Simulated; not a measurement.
Born–Oppenheimer molecular dynamics of AlBrFH$_{2}$N (6 atoms, charge 0, multiplicity 1). It starts at the highest image of a converged band, a first-order saddle point between two minima.

These are results of RKS PBE0-D4/def2-SVP, not measurements.

```yaml
ensemble: NVE (velocity Verlet)
time_step: 0.5 fs
steps_asked: 200
starting_velocities_drawn_for: 100 K
seed: 8218
```

First frame:

```xyz
6
Properties=species:S:1:pos:R:3
N -0.284 0.994 -0.022
Al 0.279 -0.674 0.049
F 1.731 -1.100 0.732
Br -0.873 -2.410 -0.778
H -0.788 1.470 0.716
H -0.024 1.656 -0.743
```

Q: What does the run give?

A: The run went to its last step.

```json
{
  "steps done": "200",
  "time covered": "100 fs",
  "mean temperature over the second half": "350 K",
  "spread of the potential energy over the second half": "18.3 meV per atom",
  "mean potential energy of the second half above the start": "-21.5 meV per atom"
}
```

The conserved energy stayed within 0.013 meV per atom of its start (net change 0.0047 meV per atom), so the integration is sound. The kinetic energy rose, since the run started high on the potential surface and went downhill. A run of 0.1 ps of so small a system gives no equilibrium averages. The orbitals stay closed-shell, which can raise the energy where a bond breaks towards radicals; this wasn't checked here.

Q: What happens to the structure?

A: The same pairs are bonded in the first frame and the last. Pairs count as bonded within 1.25 times the sum of covalent radii (0.12 Å more for H–H). This is one draw of velocities; another would differ in detail.

Q: How do temperature and energy run in time?

A: 
```json
{"time (fs)": "0", "T (K)": "100", "potential energy less start (eV)": "0.000", "conserved less start (meV/atom)": "0.00"}
{"time (fs)": "5", "T (K)": "83", "potential energy less start (eV)": "0.009", "conserved less start (meV/atom)": "0.01"}
{"time (fs)": "10", "T (K)": "72", "potential energy less start (eV)": "0.014", "conserved less start (meV/atom)": "0.01"}
{"time (fs)": "15", "T (K)": "64", "potential energy less start (eV)": "0.018", "conserved less start (meV/atom)": "0.01"}
{"time (fs)": "20", "T (K)": "79", "potential energy less start (eV)": "0.011", "conserved less start (meV/atom)": "0.01"}
{"time (fs)": "25", "T (K)": "81", "potential energy less start (eV)": "0.010", "conserved less start (meV/atom)": "0.01"}
{"time (fs)": "30", "T (K)": "88", "potential energy less start (eV)": "0.006", "conserved less start (meV/atom)": "0.01"}
{"time (fs)": "35", "T (K)": "123", "potential energy less start (eV)": "-0.012", "conserved less start (meV/atom)": "0.01"}
{"time (fs)": "40", "T (K)": "198", "potential energy less start (eV)": "-0.051", "conserved less start (meV/atom)": "0.01"}
{"time (fs)": "45", "T (K)": "296", "potential energy less start (eV)": "-0.101", "conserved less start (meV/atom)": "0.00"}
{"time (fs)": "50", "T (K)": "402", "potential energy less start (eV)": "-0.156", "conserved less start (meV/atom)": "0.00"}
{"time (fs)": "55", "T (K)": "553", "potential energy less start (eV)": "-0.234", "conserved less start (meV/atom)": "0.00"}
{"time (fs)": "60", "T (K)": "664", "potential energy less start (eV)": "-0.291", "conserved less start (meV/atom)": "-0.01"}
{"time (fs)": "65", "T (K)": "641", "potential energy less start (eV)": "-0.280", "conserved less start (meV/atom)": "-0.01"}
{"time (fs)": "70", "T (K)": "480", "potential energy less start (eV)": "-0.197", "conserved less start (meV/atom)": "0.00"}
{"time (fs)": "75", "T (K)": "330", "potential energy less start (eV)": "-0.119", "conserved less start (meV/atom)": "0.00"}
{"time (fs)": "80", "T (K)": "212", "potential energy less start (eV)": "-0.058", "conserved less start (meV/atom)": "0.01"}
{"time (fs)": "85", "T (K)": "153", "potential energy less start (eV)": "-0.028", "conserved less start (meV/atom)": "0.00"}
{"time (fs)": "90", "T (K)": "113", "potential energy less start (eV)": "-0.007", "conserved less start (meV/atom)": "0.01"}
{"time (fs)": "95", "T (K)": "99", "potential energy less start (eV)": "0.001", "conserved less start (meV/atom)": "0.01"}
{"time (fs)": "100", "T (K)": "100", "potential energy less start (eV)": "0.000", "conserved less start (meV/atom)": "0.00"}
```

The run took 4.1 min on 2 threads of AMD EPYC 9R14 (Zen 4), with other jobs on the host, peak memory 0.2 GiB.
